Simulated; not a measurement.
Reactions of CH$_{6}$F$_{2}$SiSn, SMILES `C[Si](F)(F)[SnH3]`.

Gas-phase electronic energies from the program, PBE0-D4/def2-TZVP geometries. CCSD(T)/CBS adds triple-zeta CCSD(T) − MP2 to the extrapolated MP2 energy (def2 sets, frozen cores). This one scheme is used for every species, atoms too. DFT in def2-TZVPP. No spin–orbit coupling; open shells (•) take unrestricted orbitals. Spin–orbit coupling would lower the free atoms: a little for C, F, Si; strongly for Sn. def2 core potentials past Kr. For Se, Sn outer-core shells are correlated without core-valence functions, so the limit isn't a true one: a few kJ/mol of doubt a bond, and 10 to 20 or more in all where bonds break to atoms. Scalar relativity is left out up to krypton. Each species was taken in one conformer, which may not be the lowest.

```csv
reaction,CCSD/CBS(def2) (kJ/mol),PBE-D4 (kJ/mol),PBE0-D4 (kJ/mol),B2PLYP (kJ/mol)
`C[Si](F)(F)[SnH3]` + H₂ → `C[SiH](F)[SnH3]` + H–F,131,129,127,136
`C[Si](F)(F)[SnH3]` + H–F → `[F][SnH3]` + `C[SiH](F)F`,-42,-30,-30,-52
`C[Si](F)(F)[SnH3]` → C• + 2 F• + 6 H• + Si• + Sn•,3752,3784,3735,3719
`C[Si](F)(F)[SnH3]` + ethanol → `C[CH2][SnH3]` + `C[Si](O)(F)F`,-175,-146,-156,-171
`C[Si](F)(F)[SnH3]` → `[CH3][Sn]([F])([F])[SiH3]`,155,142,158,153
`C[Si](F)(F)[SnH3]` + H–F → `C[Si](F)(F)F` + `[SnH4]`,-150,-130,-138,-158
`C[Si](F)(F)[SnH3]` + ethanol → `CC[O][SnH3]` + `C[SiH](F)F`,-7,11,11,-9
`C[Si](F)(F)[SnH3]` + `N#C[SiH2]CF` → `FC[SiH2][SnH3]` + `C[Si](F)(F)C#N`,-15,-12,-15,-14
`C[Si](F)(F)[SnH3]` → `C[Si](F)F`• + `[SnH3]`•,301,282,287,279
`C[Si](F)(F)[SnH3]` + `C[SeH]` → `C[Se][SnH3]` + `C[SiH](F)F`,-67,-51,-56,-64
```

Problem. Give the CCSD(T)/CBS values in the same order. (An estimate is asked.)

Solution. The calculation gave: 132, -39, 3798, -175, 151, -146, -7, -16, 307, -67 kJ/mol.

Largest T1 diagnostic: 0.015, for `[SnH3]`•.

Wall times of runs on species here (2 to 12 atoms): PBE-D4/def2-TZVPP single point (20 runs), 0.1 to 4.3 s each on 2 to 4 threads; PBE0-D4/def2-TZVPP single point (20 runs), 0.05 to 5.5 s each on 2 to 4 threads; CCSD(T)/def2-TZVPP single point (20 runs), 0.1 s to 4.6 min each on 2 to 4 threads, plus one NVIDIA H100 GPU for 3 of the runs; PBE0-D4/def2-TZVP vibrational analysis (16 runs), 0.15 s to 2.9 min each on 2 to 4 threads. They ran on various AMD EPYC and Arm Neoverse processors (where recorded). Some hosts and some GPUs were shared with other jobs. The program was a development build.
